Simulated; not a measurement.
A made-up structure of CH4B2Si, closed shell:

| atom | x (Å) | y (Å) | z (Å) |
| --- | --- | --- | --- |
| Si1 | -0.0475 | 1.2998 | -0.2230 |
| B2 | 0.4372 | -0.4841 | 0.5115 |
| B3 | 0.9240 | -1.7610 | 1.1801 |
| C4 | -0.0279 | -1.9995 | 0.2401 |
| H5 | 0.2863 | 0.1766 | 1.4405 |
| H6 | -0.5741 | 2.1763 | 0.8572 |
| H7 | 1.1466 | 1.9510 | -0.8251 |
| H8 | -0.7651 | -2.3432 | -0.4667 |

It is relaxed with PBE-D4/def2-SVP and then PBE0-D4/def2-TZVP. Atoms count as bonded within 1.22 times the sum of their covalent radii (H–H: 0.88 Å). The end point is not checked to be a true minimum.

(1) Does its bonding change? (Judge from chemistry; the calculation decides.)

Answers

(1) The calculation gives: Yes. Formed: Si1–H5; broken: B2–H5.

Where it ends: The first stage lowers the energy by 2.24 eV in 31 steps. It ends as CH₄B₂Si ([SiH3][B]1[B][CH]1):
```json
{"atom": "Si1", "x (Å)": "0.3333", "y (Å)": "1.1807", "z (Å)": "0.4665"}
{"atom": "B2", "x (Å)": "0.6707", "y (Å)": "-0.7793", "z (Å)": "0.4290"}
{"atom": "B3", "x (Å)": "1.0982", "y (Å)": "-2.2391", "z (Å)": "0.4487"}
{"atom": "C4", "x (Å)": "-0.2091", "y (Å)": "-2.0871", "z (Å)": "0.1103"}
{"atom": "H5", "x (Å)": "0.5818", "y (Å)": "1.7199", "z (Å)": "1.8304"}
{"atom": "H6", "x (Å)": "-1.0782", "y (Å)": "1.4709", "z (Å)": "0.0912"}
{"atom": "H7", "x (Å)": "1.2320", "y (Å)": "1.8775", "z (Å)": "-0.4923"}
{"atom": "H8", "x (Å)": "-1.2490", "y (Å)": "-2.1277", "z (Å)": "-0.1694"}
```

Labels in which every atom is bracketed show which atoms are joined, not bond orders.

For scale, one of the runs: PBE0-D4/def2-TZVP relaxation, 154 basis functions, launched by `dft run in.yaml --threads 2 --pin off --events-out ev --progress --plain --max-ram 4352MiB`. The run took about 13 s on 2 CPU threads of an Intel Xeon Platinum 8488C (shared host).
